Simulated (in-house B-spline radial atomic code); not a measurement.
## Binding energies in Lv

NIST's tabulated ground configuration is [Rn] 5f14 6d10 7s2 7p4; each binding energy is the energy of the ion with one electron taken from that subshell, relaxed, less that of the parent. Method: Dirac-Hartree-Fock, average of configuration, Fermi nucleus of rms radius 6.12259 fm. Calculated with a B-spline radial code for spherical atoms. Energies include first-order Breit, QED and recoil terms.

```json
{"subshell": "3s", "X-ray name": "M1", "binding energy (eV)": "11938.5", "-ε (eV)": "12048.9", "relaxation (eV)": "48.5"}
{"subshell": "3d3/2", "X-ray name": "M4", "binding energy (eV)": "7350.3", "-ε (eV)": "7419.8", "relaxation (eV)": "48.3"}
{"subshell": "3d5/2", "X-ray name": "M5", "binding energy (eV)": "6831.4", "-ε (eV)": "6892.3", "relaxation (eV)": "46.1"}
{"subshell": "4s", "X-ray name": "N1", "binding energy (eV)": "3528.3", "-ε (eV)": "3571.2", "relaxation (eV)": "26.0"}
{"subshell": "4d5/2", "X-ray name": "N5", "binding energy (eV)": "1769.9", "-ε (eV)": "1794.6", "relaxation (eV)": "22.4"}
{"subshell": "4f5/2", "X-ray name": "N6", "binding energy (eV)": "1227.3", "-ε (eV)": "1251.9", "relaxation (eV)": "24.3"}
{"subshell": "4f7/2", "X-ray name": "N7", "binding energy (eV)": "1185.2", "-ε (eV)": "1208.5", "relaxation (eV)": "23.7"}
{"subshell": "5d3/2", "X-ray name": "O4", "binding energy (eV)": "397.1", "-ε (eV)": "408.0", "relaxation (eV)": "10.3"}
{"subshell": "5d5/2", "X-ray name": "O5", "binding energy (eV)": "359.2", "-ε (eV)": "369.1", "relaxation (eV)": "9.7"}
{"subshell": "6s", "X-ray name": "P1", "binding energy (eV)": "206", "-ε (eV)": "212.7", "relaxation (eV)": "5.6"}
{"subshell": "5f5/2", "X-ray name": "-", "binding energy (eV)": "138.6", "-ε (eV)": "146.9", "relaxation (eV)": "8.7"}
{"subshell": "5f7/2", "X-ray name": "-", "binding energy (eV)": "130.2", "-ε (eV)": "138.1", "relaxation (eV)": "8.5"}
{"subshell": "6d3/2", "X-ray name": "-", "binding energy (eV)": "33.84", "-ε (eV)": "36.79", "relaxation (eV)": "2.99"}
{"subshell": "6d5/2", "X-ray name": "-", "binding energy (eV)": "28.36", "-ε (eV)": "30.96", "relaxation (eV)": "2.69"}
{"subshell": "7s", "X-ray name": "-", "binding energy (eV)": "25.77", "-ε (eV)": "27.18", "relaxation (eV)": "1.26"}
{"subshell": "7p", "X-ray name": "-", "binding energy (eV)": "8.76", "-ε (eV)": "9.35", "relaxation (eV)": "0.56"}
```

Relaxation = -ε minus the binding energy without Breit, QED and recoil terms.

Emission lines follow as differences of binding energies, with λ = 12398.42 eV·Å / E:

```csv
line,holes,energy (eV),wavelength (Å)
M5-N7,3d5/2 → 4f7/2,5646.2,2.1959
M4-N6,3d3/2 → 4f5/2,6123.0,2.0249
```

(1) What does it cost to remove both a 5d3/2 and a 7s electron?

(2) What does it cost to remove both a 4f5/2 and a 6d5/2 electron?

## Answers

(1) 434.12 eV, which is 11.21 eV more than the two single binding energies together.

(2) 1269.5 eV, which is 13.86 eV more than the two single binding energies together.

Cost: 35 timed runs behind this needed 2.1 to 2.6 s of wall time each (median 2.2 s), on one thread (processor not recorded).
